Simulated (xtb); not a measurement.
Someone meant to run GFN2-xTB (xtb 6.7.1) on CH4AlO, doublet, geometry from GFN2-xTB (such geometries of metal compounds can be far from the true shape) (the spin is typed, not shown lowest), atoms displaced at random by about 0.06 Å a coordinate.

The xtb input:
```
$ xtb mol.xyz --gfn 2 --chrg 0 --uhf 1 --opt --cycles 2 --json

# file mol.xyz
7

Al     0.45957322    -0.04874924     0.03416795
C     -0.37621099     1.44533675    -1.00356983
H     -1.22223818     1.91456551    -0.56741433
H     -0.91469703     0.86339852    -1.97628001
H      0.40697934     2.02853165    -1.40327545
O     -0.20236599    -1.22135157     0.90773773
H     -0.75520859    -2.05556343     1.39773511
```

Output, abridged:

```
     6   8 O        1.544    -0.480    22.549     6.406
     7   1 H        0.809     0.298     0.726     1.338

 Mol. C6AA /au·bohr⁶  :        818.498900
 Mol. C8AA /au·bohr⁸  :      40277.285772
 Mol. α(0) /au        :         57.142261

Wiberg/Mayer (AO) data.
largest (>0.10) Wiberg bond orders for each atom

 ---------------------------------------------------------------------------
     #   Z sym  total        # sym  WBO       # sym  WBO       # sym  WBO
 ---------------------------------------------------------------------------
     1  13 Al   2.629 --     6 O    1.392     2 C    1.032
     2   6 C    3.872 --     1 Al   1.032     4 H    0.941     5 H    0.940
                             3 H    0.937
     3   1 H    0.999 --     2 C    0.937
     4   1 H    0.998 --     2 C    0.941
     5   1 H    0.999 --     2 C    0.940
     6   8 O    2.284 --     1 Al   1.392     7 H    0.869
     7   1 H    0.911 --     6 O    0.869
 ---------------------------------------------------------------------------

Topologies differ in total number of bonds
Writing topology from bond orders to xtbtopo.mol

molecular dipole:
                 x           y           z       tot (Debye)
 q only:        0.145      -0.200       0.059
   full:       -0.048      -0.177      -0.002       0.465
molecular quadrupole (traceless):
                xx          xy          yy          xz          yz          zz
 q only:       -0.008       1.323       0.678      -0.752      -0.558      -0.670
  q+dip:       -1.110       1.354       1.970      -0.741      -2.584      -0.860
   full:       -1.021       1.606       1.422      -0.911      -0.855      -0.401

optimized geometry written to: xtbopt.xyz

           -------------------------------------------------
          | TOTAL ENERGY               -9.305451069726 Eh   |
          | GRADIENT NORM               0.114453391264 Eh/α |
          | HOMO-LUMO GAP               2.999670502768 eV   |
           -------------------------------------------------

normal termination of xtb
```

**Question.** What went wrong, and how is it mended?

**Answer.** --cycles 2 stops the optimiser early. The run doesn't converge: `*** FAILED TO CONVERGE GEOMETRY OPTIMIZATION IN 2 ITERATIONS ***`. Mend: leave the default.
```diff
-$ xtb mol.xyz --gfn 2 --chrg 0 --uhf 1 --opt --cycles 2 --json
+$ xtb mol.xyz --gfn 2 --chrg 0 --uhf 1 --opt --json
```
The mended run converges to -9.31147 Eh.
